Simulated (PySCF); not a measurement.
## How methods differ on the ionisation energy of Po²⁺

Po²⁺ [Xe] 4f14 5d10 6s2 6p2 (3P) → Po³⁺ [Xe] 4f14 5d10 6s2 6p1 (2P), as a difference of total energies. All numbers are calculated (PySCF 2.14, the spin-free X2C one-electron Hamiltonian (Gaussian nucleus), in x2c-QZVPPall (16s10p9d6f1g, 142 functions)). Correlated levels: valence: [Xe] 4f14 5d10 frozen; valence and next inner shell: [Kr] 4d10 4f14 frozen. The calculations carry no spin-orbit coupling.

Question: Order these methods by the ionisation energy they give, lowest first.
A. PBE
B. r2SCAN
C. UHF
D. SCS-MP2 (valence and next inner shell)

Answer: C (25.629 eV), D (26.074 eV), A (26.136 eV), B (26.289 eV).

Spin-orbit coupling is strong in these open shells (close to jj coupling). The scalar numbers leave it out and a first-order estimate fails, so it can dominate the gap to the real levels.

For comparison: 27.3 ± 0.7 eV (semi-empirical (NIST evaluation); NIST Atomic Spectra Database, ionization energies).
